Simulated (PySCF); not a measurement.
# Po: excitation energy

Po [Xe] 4f14 5d10 6s2 6p4 (3P) → Po [Xe] 4f14 5d10 6s2 6p3 7s1 (5S), as a difference of total energies. Calculation: PySCF 2.14, in aug-cc-pVTZ-PP with one added diffuse shell each of d, f type with ECP60MDF (6s5p5d3f, 67 functions); a scalar-relativistic core potential. Correlated levels: valence: 5s2 5p6 5d10 frozen. The calculations carry no spin-orbit coupling.

```json
{"method": "UHF", "excitation energy (cm⁻¹)": "32970"}
{"method": "MP2 (valence)", "excitation energy (cm⁻¹)": "35567"}
{"method": "SCS-MP2 (valence)", "excitation energy (cm⁻¹)": "37092"}
{"method": "CCSD (valence)", "excitation energy (cm⁻¹)": "36388"}
{"method": "CCSD(T) (valence)", "excitation energy (cm⁻¹)": "36442"}
```

Spin-orbit coupling is strong in these open shells (close to jj coupling). The scalar numbers leave it out and a first-order estimate fails, so it can dominate the gap to the real levels.

The promoted electron is Rydberg-like, and one or two diffuse shells describe it only roughly, which tends to raise the upper state.
